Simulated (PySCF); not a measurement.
C₃H₇NSi. Atoms are numbered in the order given.

```xyz
12

C      2.1755     1.6020     0.3493
C      1.5760     0.5526     0.4785
C      0.8289    -0.7074     0.5854
N     -0.1846    -0.9096    -0.4406
Si    -1.7405    -0.1249    -0.3823
H      2.7039     2.5312     0.2421
H      0.3408    -0.7504     1.5765
H      1.5460    -1.5494     0.5762
H      0.2269    -1.0280    -1.3641
H     -2.3285    -0.4089     0.9610
H     -2.5708    -0.7260    -1.4662
H     -1.7415     1.3642    -0.5686
```
Charge 0, spin multiplicity 1.

The structure is a stationary point at r2SCAN-D4/def2-SVP. The values are those of a single conformer.

Computed with HF/def2-TZVP in PySCF.

Atomic charges (e):

```json
[
 {"atom": "C1", "IAO": "-0.25", "meta-Löwdin": "-0.22"},
 {"atom": "C2", "IAO": "-0.05", "meta-Löwdin": "?"},
 {"atom": "C3", "IAO": "-0.09", "meta-Löwdin": "?"},
 {"atom": "N4", "IAO": "-0.74", "meta-Löwdin": "-0.64"},
 {"atom": "Si5", "IAO": "0.96", "meta-Löwdin": "0.79"},
 {"atom": "H6", "IAO": "0.20", "meta-Löwdin": "0.17"},
 {"atom": "H7", "IAO": "0.15", "meta-Löwdin": "?"},
 {"atom": "H8", "IAO": "0.15", "meta-Löwdin": "?"},
 {"atom": "H9", "IAO": "0.26", "meta-Löwdin": "?"},
 {"atom": "H10", "IAO": "-0.19", "meta-Löwdin": "-0.15"},
 {"atom": "H11", "IAO": "-0.18", "meta-Löwdin": "-0.15"},
 {"atom": "H12", "IAO": "-0.21", "meta-Löwdin": "-0.17"}
]
```

Question: What belongs in the gaps? (Estimate from the structure and the level; the computed values follow.)

Answer: 
- C2, meta-Löwdin: -0.06
- C3, meta-Löwdin: -0.04
- H7, meta-Löwdin: 0.12
- H8, meta-Löwdin: 0.12
- H9, meta-Löwdin: 0.22

Question: Give the Mayer and Wiberg (Löwdin basis) orders of the bonds. (Estimate from the structure and the level; the computed values follow.)

Answer: 
```csv
bond,Mayer,Wiberg
C1–C2,2.87,2.99
C2–C3,1.01,1.27
C3–N4,0.94,1.37
N4–Si5,1.06,1.38
C1–H6,0.93,0.92
C3–H7,1.02,0.84
C3–H8,1.00,0.85
N4–H9,0.92,0.90
Si5–H10,0.97,0.96
Si5–H11,0.97,0.96
Si5–H12,0.96,0.97
```
